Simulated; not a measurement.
Ideal-gas functions of `C#C[BH][ZnH]` at 600 K and 1 bar, from a frequency run at PBE0-D4/def2-TZVP.

Molar mass 103.25 g/mol, point group Cs (symmetry number 1), electronic degeneracy 1, moments of inertia 19.625, 263.704, 283.329 u Å². Harmonic wavenumbers (cm⁻¹, unscaled): 98, 255, 357, 400, 421, 555, 575, 683, 804, 914, 1040, 1856, 2115, 2599, 3465.

Use S(trans) = R[1.5 ln M + 2.5 ln T − 1.1517]; rotational temperatures θ = 24.2544 K / I; S(rot) = R[ln(√π/σ · √(T³/θAθBθC)) + 1.5]; for each mode x = 1.438777 ν̃/T, S = R[x/(eˣ − 1) − ln(1 − e⁻ˣ)] and H = RT x/(eˣ − 1); 1 cm⁻¹ = 0.0119627 kJ/mol; R = 8.31446 J/(mol·K).

By hand: the entropy, in J/(mol·K).

Translation 181.2. Rotation: θ = 1.2359, 0.092, 0.0856 K, giving 116.3. Vibration, mode by mode: 20.37, 12.53, 9.86, 8.97, 8.58, 6.53, 6.27, 5.08, 4.04, 3.28, 2.58, 0.53, 0.32, 0.12, 0.02, in all 89.1. Electronic 0.0. Sum 386.6 J/(mol·K).

By hand: H − E and G − E in kJ/mol, counted from the electronic energy.

Zero-point energy ½ × 16137 × 0.0119627 = 96.5; thermal vibration 28.4; translation, rotation and pV give 4 RT = 20.0. H − E = 144.9 kJ/mol, and G − E = 144.9 − 600 × 386.6/1000 = -87.1 kJ/mol.

Vibration gives 23 % of the entropy, 20.4 J/(mol·K) of it from the mode under 150 cm⁻¹: soft modes count most, and the harmonic formula is weakest for them.

Wall times of runs on this molecule (7 atoms): PBE0-D4/def2-TZVP relaxation, 38 s; PBE0-D4/def2-TZVP vibrational analysis, 1.8 min. They ran on 2 threads of Arm Neoverse V2. The hosts were shared with other jobs. The program was a development build.
